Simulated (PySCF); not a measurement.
**Two-component Hartree-Fock for Mt⁸¹⁺ (meitnerium, charge +81)**

Start: [Ar] 3d10. Calculated with PySCF 2.14 in an uncontracted even-tempered set (17 s from 12 bohr⁻², ratio 2.6; 15 p from 15 bohr⁻², ratio 2.6; 10 d from 15 bohr⁻², ratio 2.6; 5 f from 16 bohr⁻², ratio 2.8): generalised Hartree-Fock with the X2C-1e Hamiltonian and a Gaussian nucleus; spin-orbit coupling (SO) screened by Boettger's factors.

| spinor shell | electrons | ε, screened SO (eV) | weight of nominal j (screened SO) | rms radius, screened SO (bohr) |
| --- | --- | --- | --- | --- |
| 1s1/2 | 2 | -184678.6 | 1.000 | 0.0114 |
| 2s1/2 | 2 | -42060.1 | 1.000 | 0.0466 |
| 2p1/2 | 2 | -41034.0 | 1.000 | 0.0382 |
| 2p3/2 | 4 | -31716.0 | 1.000 | 0.0501 |
| 3s1/2 | 2 | -15368.9 | 1.000 | 0.118 |
| 3p1/2 | 2 | -14911.4 | 1.000 | 0.111 |
| 3p3/2 | 4 | -12548.2 | 1.000 | 0.132 |
| 3d3/2 | 4 | -11899.5 | 1.000 | 0.113 |
| 3d5/2 | 6 | -11470.9 | 1.000 | 0.118 |

```
   quantity   screened SO
E (hartree)  -36979.89671
        M_J             0
       ⟨J²⟩         0.000
       ⟨L²⟩         0.401
       ⟨S²⟩         0.401
```

Breit and QED terms are absent; they matter most for the inner s and p1/2 levels.

Densities and radii are taken from the X2C orbitals without a picture-change correction, which distorts them close to the nucleus.

Cost: the PySCF run behind this took 17 s of wall time on one thread of Arm Neoverse V1. The host was shared, so the time is rough. Work shared with other runs, such as the integrals, isn't counted.
